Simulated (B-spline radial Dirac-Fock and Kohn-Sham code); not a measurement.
## Elastic scattering of 13.6 keV electrons by neutral americium

Model: relativistic (Dirac) partial waves in the static field of the Dirac-Fock atom with Furness-McCarthy exchange, without polarisation or absorption potentials. Program: an atomic code on a B-spline grid.

```
θ (°)  dσ/dΩ (Å²/sr)  Sherman function
    5           6.32             0.000
   10          0.813             0.000
   15          0.248             0.004
   20          0.104             0.010
   25         0.0538             0.009
   30         0.0323            -0.003
   35         0.0212            -0.024
   40         0.0148            -0.046
   45         0.0109            -0.058
   50        0.00830            -0.053
   55        0.00649            -0.025
   60        0.00515             0.022
   65        0.00413             0.083
   70        0.00333             0.150
   75        0.00270             0.212
   80        0.00219             0.257
   85        0.00180             0.273
   90        0.00150             0.244
   95        0.00130             0.163
  100        0.00117             0.035
  105        0.00113            -0.115
  110        0.00115            -0.251
  115        0.00123            -0.347
  120        0.00136            -0.397
  125        0.00153            -0.406
  130        0.00173            -0.389
  135        0.00195            -0.356
  140        0.00217            -0.316
  145        0.00240            -0.273
  150        0.00261            -0.230
  155        0.00281            -0.188
  160        0.00298            -0.148
  165        0.00312            -0.109
  170        0.00322            -0.072
  175        0.00328            -0.036
```

The total elastic cross section is 1.00 Å², the first transport cross section 0.0373 Å² and the second, weighted with (3/2) sin²θ, 0.0589 Å². The mean deflection is ⟨1 − cos θ⟩ = 0.0372, and 1.1 % of the collisions scatter beyond 90°.

On this grid of angles the cross section has a minimum near 105°.

Values without a named source are computed, but for edge energies of neutral atoms, which are taken from tables.
